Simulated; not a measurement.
The numbers below are computed, except where a source is named.
All-electron atom: Fl in [Rn] 5f14 6d10 7s2 7p1 6f1 (a chosen configuration; the ground configuration is not known). Level of theory: scalar-relativistic Kohn-Sham, TASK exchange with Perdew-Wang LDA correlation, spin-polarised, spherical densities, finite nucleus; open shells are filled with parallel spins first (spin-orbit coupling, left out, can overturn this in heavy ions); meta-GGA in the generalised Kohn-Sham scheme; Fermi nuclear charge, rms radius 6.1 fm (estimated from 0.836 A^(1/3) + 0.57 fm) (a radial shooting solver on a logarithmic mesh with Libxc functionals).

Local quantities along the radius. ELF = 1/(1 + alpha^2) is the electron localisation function; alpha = (tau - tau_W)/tau_unif compares the Pauli kinetic energy density with that of the uniform gas (summed over spins); 4 pi r^2 rho is in e/bohr; -r V(r) is the screened charge that the Kohn-Sham potential of spin up presents (atomic units); r v_xc is r times the local exchange-correlation potential of spin up (hartree bohr, multiplicative part alone). tau is taken from the large components.

r (bohr),ELF,alpha,4 pi r^2 rho,-r V(r),r v_xc
0.00136,0.999,0.02399,99.61,112.8,-0.3515
0.001648,0.999,0.02991,115.6,112.5,-0.3614
0.001997,0.999,0.03824,132.2,112.2,-0.3708
0.0024,0.998,0.04974,147.7,111.8,-0.3779
0.002908,0.995,0.06769,162.4,111.3,-0.3836
0.003496,0.991,0.09433,173.7,110.8,-0.3933
0.004236,0.981,0.1391,181.1,110.1,-0.4273
0.005091,0.958,0.2106,182.9,109.4,-0.5128
0.006169,0.898,0.3378,178.8,108.7,-0.6534
0.007475,0.766,0.5532,169.8,107.7,-0.7195
0.008985,0.572,0.8657,159.4,106.4,-0.6353
0.01089,0.395,1.237,151.6,104.9,-0.5792
0.01309,0.333,1.416,152.6,103.4,-0.6462
0.01586,0.391,1.247,166.4,101.6,-0.7562
0.01906,0.540,0.9239,191.0,99.56,-0.8541
0.02309,0.691,0.6688,220.3,97.12,-0.9404
0.02798,0.756,0.5680,239.2,94.35,-1.032
0.03363,0.720,0.6240,236.6,91.40,-1.127
0.04075,0.559,0.8876,214.5,87.88,-1.137
0.04899,0.381,1.275,193.2,84.08,-1.087
0.05936,0.372,1.300,194.3,79.85,-1.200
0.07135,0.541,0.9210,219.4,75.45,-1.378
0.08645,0.685,0.6784,240.3,70.45,-1.514
0.1047,0.644,0.7438,223.1,65.14,-1.602
0.1259,0.433,1.143,183.1,59.68,-1.499
0.1526,0.351,1.358,164.5,53.89,-1.542
0.1834,0.549,0.9061,180.8,48.36,-1.777
0.2222,0.699,0.6566,184.9,42.54,-1.912
0.2671,0.618,0.7861,144.7,37.19,-1.921
0.3236,0.342,1.386,93.42,31.62,-1.577
0.3921,0.360,1.332,77.03,26.65,-1.688
0.4713,0.608,0.8028,80.50,22.15,-1.894
0.5711,0.632,0.7628,71.84,17.79,-1.965
0.6865,0.510,0.9801,52.33,14.10,-1.865
0.8318,0.432,1.147,35.66,10.88,-1.744
0.9998,0.492,1.015,26.36,8.422,-1.721
1.211,0.565,0.8777,19.41,6.362,-1.683
1.468,0.561,0.8851,13.26,4.791,-1.609
1.764,0.521,0.9589,8.406,3.702,-1.508
2.138,0.469,1.065,4.713,2.932,-1.391
2.57,0.403,1.217,2.414,2.437,-1.263
3.114,0.323,1.448,1.059,2.041,-1.077
3.743,0.243,1.765,0.4297,1.563,-0.7115
4.535,0.136,2.517,0.1465,0.7525,0.02514
5.495,0.031,5.593,0.04180,0.4231,0.2937
6.605,0.001,37.58,0.01168,0.8121,-0.1558
8.003,0.000,77.34,0.007286,1.246,-0.6620
9.619,0.001,31.57,0.01233,0.7714,-0.2695
11.66,0.003,17.55,0.02227,0.6469,-0.2429
14.01,0.008,11.19,0.03620,0.6228,-0.3220
16.98,0.017,7.631,0.05304,0.6298,-0.4385
20.57,0.028,5.891,0.06453,0.6511,-0.5558
24.72,0.031,5.568,0.05843,1.556,-1.522
29.96,0.009,10.64,0.01826,0.1537,-0.1459
36.01,0.001,25.92,0.003993,0.1768,-0.1754
43.63,0.000,80.37,0.0006038,0.1842,-0.1840

On this mesh the ELF has minima near r = 0.013, 0.059, 0.15, 0.32, 0.83 bohr, which separate the shells, and maxima near 0.028 (0.76), 0.086 (0.68), 0.22 (0.70), 0.57 (0.63), 1.2 (0.56).

The run behind this needed 1 s of wall time on one thread of Intel Xeon Platinum 8375C. The host was shared, so the time is rough.
